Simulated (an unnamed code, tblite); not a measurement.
Cost and result up the ladder for trans-Fe(MeOH)2(hfac)2 (C12H10F12FeO6) (41 atoms). Charge 0, multiplicity 5. Geometry: PBE-D4/def2-SVP.

Cartesian coordinates in Å:
```
Fe 0.237 -0.028 0.248
O 1.763 -0.523 1.711
C 3.114 -0.138 1.425
H 1.713 -1.485 1.869
H 3.780 -0.379 2.280
H 3.104 0.957 1.270
H 3.491 -0.621 0.499
O -1.249 0.333 -1.333
C -2.567 -0.226 -1.269
H -0.898 0.281 -2.244
H -3.238 0.263 -2.006
H -2.945 -0.025 -0.250
H -2.564 -1.324 -1.436
O 0.904 1.858 0.277
C 0.468 2.823 0.983
C 1.333 4.091 0.892
F 1.436 4.509 -0.384
F 2.584 3.818 1.340
F 0.845 5.111 1.630
C -0.671 2.820 1.812
C -1.431 1.652 2.012
C -2.702 1.716 2.876
F -3.775 1.351 2.132
F -2.939 2.953 3.364
F -2.615 0.865 3.917
O -1.191 0.492 1.545
H -0.963 3.743 2.325
O -0.244 -2.005 0.329
C -0.169 -2.841 -0.630
C -1.004 -4.116 -0.424
F -2.325 -3.814 -0.499
F -0.772 -4.650 0.789
F -0.746 -5.060 -1.356
C 0.504 -2.660 -1.854
C 1.196 -1.465 -2.137
C 1.600 -1.174 -3.590
F 2.807 -0.600 -3.675
F 0.684 -0.293 -4.103
F 1.589 -2.269 -4.376
O 1.420 -0.501 -1.335
H 0.434 -3.436 -2.624
```

The unnamed code on 2 threads of AMD EPYC 7R13 on a shared host and a share (18 GiB) of an NVIDIA H100 80GB HBM3; xTB runs through tblite. Times are rough, summed over both states, and most runs start from the orbitals of an earlier one. PBE0-D4/def2-SVP serves as the yardstick here, not as an exact answer. The other state is a triplet at its own geometry.

The xTB rows come from tblite. B3LYP takes the VWN-RPA correlation. Correlated methods freeze 35 core orbitals; core or outer-core shells of Fe are correlated, in sets that lack core-valence functions. Single mean-field runs in def2-SVP are fitted with def2-universal-jkfit. The name describes the quintet; other states may take another shape.

Run but left out: HF/STO-3G (quintet: ⟨S²⟩ 7.31, where a pure state has 6.00); HF/def2-SVP, MP2/def2-SVP (triplet: ⟨S²⟩ 2.34, where a pure state has 2.00).

Correlated methods converge slowly with the basis, most of all in double-zeta sets.

xTB has no spin-polarisation term.

```tsv
level	functions	wall time	triplet − quintet (eV)	difference from PBE0-D4/def2-SVP (eV)	remarks
GFN2-xTB	139	–	-1.53	-2.45	–
GFN1-xTB	149	–	-1.57	-2.48	–
r2SCAN-D4/def2-SVP	501	33 s	0.63	-0.29	spin-contaminated (⟨S²⟩ 2.15) (triplet), spin-contaminated (⟨S²⟩ 6.13) (quintet)
BLYP-D4/def2-SVP (with forces)	501	35 s	0.12	-0.79	–
PBE-D4/def2-SVP	501	36 s	0.19	-0.73	–
B3LYP-D4/def2-SVP	501	40 s	0.65	-0.26	–
RPA@PBE/def2-SVP	501	45 s	0.76	-0.15	–
PBE0-D4/def2-SVP (with forces)	501	49 s	0.91	0.00	–
r2SCAN0-D4/def2-SVP	501	61 s	1.21	0.30	spin-contaminated (⟨S²⟩ 2.22) (triplet)
```
